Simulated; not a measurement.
The numbers below are computed, except where a source is named.
Species: No I. Configuration: [Rn] 5f13 7s2 7p1 (not the ground configuration).

Code: a radial shooting solver on a logarithmic mesh with Libxc functionals. Model: Dirac Kohn-Sham, BLYP, spin-unpolarised, spherical densities, finite nucleus; open shells fill j = l - 1/2 first; Fermi nuclear charge, rms radius 5.9 fm (estimated from 0.836 A^(1/3) + 0.57 fm).

Energy parts (Ry):
| part | energy |
|---|---|
| total | -73521.9576 |
| kinetic | 96029.9922 |
| electron-nucleus | -195357.5818 |
| Hartree | 26974.3489 |
| exchange-correlation | -1168.7169 |

Orbitals (lengths in bohr, moments of r in powers of bohr; <r^-3> diverges for s and p1/2):
orbital,occ.,eigenvalue (Ry),<r^-3>
1s1/2,2,-10987.03,-
2s1/2,2,-2137.754,-
2p1/2,2,-2072.720,-
2p3/2,4,-1595.904,51770
3s1/2,2,-556.8771,-
3p1/2,2,-526.2173,-
3p3/2,4,-413.4326,13450
3d3/2,4,-365.2127,2419
3d5/2,6,-343.8909,1739
4s1/2,2,-150.1535,-
4p1/2,2,-135.7162,-
4p3/2,4,-104.8274,3756
4d3/2,4,-82.08025,648.4
4d5/2,6,-76.66304,451.6
4f5/2,6,-46.68430,118.3
4f7/2,8,-45.16156,109.0
5s1/2,2,-35.07775,-
5p1/2,2,-29.01621,-
5p3/2,4,-20.86544,983.9
5d3/2,4,-11.99977,146.8
5d5/2,6,-10.80146,100.0
5f5/2,6,-1.01655,14.73
5f7/2,7,-0.83674,13.08
6s1/2,2,-5.11543,-
6p1/2,2,-3.27306,-
6p3/2,4,-1.99706,140.5
7s1/2,2,-0.43229,-
7p1/2,1,-0.16432,-
7p3/2,0,-0.09275,7.528

The highest occupied level is 7p1/2 at -2.236 eV. The electron density at the nucleus is 1.45e+07 e/bohr^3. Summed over all electrons, <r^2> = 98.58 bohr^2, which gives a Langevin (diamagnetic) susceptibility term of -78.1 x 10^-6 cm^3/mol. The density falls to 0.001 e/bohr^3 at r = 5.23 bohr.

Cost: the run behind this took 0.32 s of wall time on one thread (processor not recorded).
